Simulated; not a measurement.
Program: an electronic-structure code.

Input:

```yaml
crystal:
  periodic: [false, false, false]
  atoms:
    - { symbol: W, position_ang: [0.26996, 0.035366, 0.003862] }
    - { symbol: F, position_ang: [0.278912, 0.569092, 1.783087] }
    - { symbol: O, position_ang: [2.142735, -0.399749, -0.009351] }
    - { symbol: H, position_ang: [2.374234, -1.357633, -0.029755] }
    - { symbol: H, position_ang: [-1.204024, 1.069197, 0.0167] }
    - { symbol: H, position_ang: [-1.529843, 0.08638, -0.001566] }
    - { symbol: Cl, position_ang: [-0.111309, -2.248615, -0.024416] }
    - { symbol: F, position_ang: [0.276435, 0.624063, -1.758261] }
magnetization:
  spin_polarized: true
  initial_magnetization: 1
basis:
  gaussian: { orbitals: def2-SVP }
hamiltonian:
  xc: pbe
md:
  timestep: 1.0
  n_steps: 25
  ensemble: nvt_langevin
  temperature: 300.0
  initial_velocities: maxwell_boltzmann
  seed: 11322
  friction: 0.001
```

Run as:

```bash
$ dft run input.yaml --threads 2 --pin off --max-ram 3072MiB --backend cpu --events-out ev --progress --plain --runs-dir out
```

Question: What does the program answer?

Answer: The program refused the input.

```
Error: a molecule whose nuclei and cores have a total charge of 60 cannot have a net charge of 0 together with 1 unpaired electrons
```

Timing: the PBE/def2-SVP dynamics run behind this (8 atoms in its input) lasted 0.03 s of wall time on 2 threads of Arm Neoverse V2. The host was shared with other jobs. The program was a development build.
